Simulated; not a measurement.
One change: `[CH3][Ga]([F])[TeH]` becomes `[CH3][Ga]([F])[SH]`.

PBE0-D4/def2-TZVP geometries, multiplicity 1. Each molecule was computed in one conformer, which needn't be the lowest.

Elements past krypton have def2 core potentials. Scalar relativity is left out up to krypton. Spin–orbit coupling is left out; it splits and shifts lone-pair levels of the heavy atoms by tenths of an eV.

```tsv
property	`[CH3][Ga]([F])[TeH]`
HOMO energy (ωB97M-V/def2-TZVPP) / eV	-8.95
LUMO energy (B3LYP/def2-TZVPP) / eV	-1.18
ideal-gas entropy at 298 K and 1 bar (rigid rotor, harmonic PBE0-D4/def2-TZVP) / J/(mol·K)	382
LUMO energy (ωB97M-V/def2-TZVPP) / eV	0.75
LUMO energy (PBE/def2-TZVPP) / eV	-1.68
HOMO energy (PBE/def2-TZVPP) / eV	-5.88
```

Question: Give the same properties after the change, and the shifts. (Best estimate.)

Answer: the program gave:
```json
{"property": "HOMO energy (ωB97M-V/def2-TZVPP) / eV", "`[CH3][Ga]([F])[SH]`": "-10.07", "shift": "-1.12"}
{"property": "LUMO energy (B3LYP/def2-TZVPP) / eV", "`[CH3][Ga]([F])[SH]`": "-0.98", "shift": "0.20"}
{"property": "ideal-gas entropy at 298 K and 1 bar (rigid rotor, harmonic PBE0-D4/def2-TZVP) / J/(mol·K)", "`[CH3][Ga]([F])[SH]`": "360", "shift": "-22"}
{"property": "LUMO energy (ωB97M-V/def2-TZVPP) / eV", "`[CH3][Ga]([F])[SH]`": "0.99", "shift": "0.24"}
{"property": "LUMO energy (PBE/def2-TZVPP) / eV", "`[CH3][Ga]([F])[SH]`": "-1.49", "shift": "0.19"}
{"property": "HOMO energy (PBE/def2-TZVPP) / eV", "`[CH3][Ga]([F])[SH]`": "-6.64", "shift": "-0.76"}
```

With PBE0 the HOMO falls by 0.97 eV and the LUMO rises by 0.23 eV, so the gap widens by about 1.20 eV. PBE moves the HOMO by -0.76 eV and ωB97M-V by -1.12 eV. Modes under 60 cm⁻¹, often nearly free rotors, make the harmonic entropy too high.

Positive LUMOs are unbound, so they and the gaps depend on the basis.

B3LYP here is the variant with VWN-RPA as its local correlation; programs differ in this.

Wall-clock times of runs on species here (8 atoms): PBE0-D4/def2-TZVPP single point (2 runs), 2.4 to 2.7 s each; B97M-V/def2-TZVPP single point (2 runs), 6 to 8 s each; wB97M-V/def2-TZVPP single point (2 runs), 9 to 9.5 s each; PBE0-D4/def2-TZVP relaxation (2 runs), 75 to 90 s each; PBE0-D4/def2-TZVP vibrational analysis (2 runs), 93 s to 2.1 min each. They ran on 4 threads of Arm Neoverse V1 or Intel Xeon Platinum 8259CL (where recorded). Some hosts were shared, so the times are rough. The program was a development build.
